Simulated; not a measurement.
The gradient vanishes at this geometry of C2H8GaN (point group Cs), reached from a start meant as Ga(Me)2(NH2) but with the positions of Ga and one C exchanged. It is a different isomer, the aminocarbene adduct H3Ga–C(CH3)NH2.

```xyz
12

Ga    -1.2543    -1.3365    -0.1784
C      0.1976     0.1407     0.1101
H     -0.8198    -2.0616    -1.5277
H     -2.6304    -0.5374    -0.2299
H     -0.9523    -2.1416     1.1881
C      0.5245     1.2849    -0.7761
H      0.7850     0.8958    -1.7729
H      1.3372     1.9377    -0.4116
H     -0.3869     1.8838    -0.9296
N      0.8895     0.0242     1.2092
H      1.6360     0.6716     1.4878
H      0.6740    -0.7619     1.8311
```
Charge 0, spin multiplicity 1.

Is this stationary point a minimum or a saddle point for PBE/def2-TZVP, restricted? Give the evidence from the Hessian.

Minimum. Vibrational wavenumbers (cm⁻¹): 111, 160, 169, 233, 254, 461 (the lowest ones). Another start of this set ends 2.28 eV lower at this level (the intended structure, SMILES [CH3][Ga]([CH3])[NH2]; C2v).
